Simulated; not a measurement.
Reactions of C₈H₁₈, SMILES `CCC(C)(CC)CC`.

Program: an electronic-structure code. Geometries: PBE0-D4/def2-TZVP. ΔE: electronic, gas phase. CCSD(T)/CBS is the MP2 limit (def2-TZVPP, def2-QZVPP) plus CCSD(T) − MP2 in def2-TZVPP, frozen cores. This one scheme is used for every species. Elements past krypton have def2 core potentials. For As, Ge, Mo, Se outer-core shells are correlated without core-valence functions, which leaves a few kJ/mol of doubt a bond. Scalar relativity is left out up to krypton. Each species was taken in one conformer, which may not be the lowest.

```csv
reaction,CCSD(T)/CBS(def2) (kJ/mol)
`CCC(C)(CC)CC` + `[SH][Ge][SH]` → `C[S][Ge][SH]` + `CCC(CC)CC`,?
`CCC(C)(CC)CC` + `C[Si]S` → `C[Si]SC` + `CCC(C)(C)CC`,4
`CCC(C)(CC)CC` + `FC1CO1` → `C[C@@H]1O[C@H]1F` + `CCC(C)(C)CC`,-24
`CCC(C)(CC)CC` + `[SiH3][AsH2]` → `CC[AsH][SiH3]` + `CCC(C)CC`,-1
`CCC(C)(CC)CC` + `[OH][Mo]([OH])([F])([F])([F])[Cl]` → `C[O][Mo]([OH])([F])([F])([F])[Cl]` + `CCC(C)(C)CC`,-1
`CCC(C)(CC)CC` + `[SiH3]SS` → `CCSS[SiH3]` + `CCC(C)CC`,-6
`CCC(C)(CC)CC` + `N=C[SeH]` → `CC[Se]C=N` + `CCC(C)CC`,?
```

Question: Fill in the missing values. (Estimate.)

Answer: The calculation gave: `CCC(C)(CC)CC` + `[SH][Ge][SH]` → `C[S][Ge][SH]` + `CCC(CC)CC`: +17.2 kJ/mol; `CCC(C)(CC)CC` + `N=C[SeH]` → `CC[Se]C=N` + `CCC(C)CC`: -5.4 kJ/mol.

Largest T1 diagnostic: 0.025, for `[OH][Mo]([OH])([F])([F])([F])[Cl]`, so its coupled-cluster energy is less sure.

Wall times of runs on species here: PBE0-D4/def2-TZVP vibrational analysis (9 runs), 34 s to 9.5 min each. They ran on 2 to 4 threads of various AMD EPYC, Arm Neoverse and Intel Xeon processors (where recorded), plus one NVIDIA H100 GPU for one of the runs. Some shared hosts and GPUs; development build.
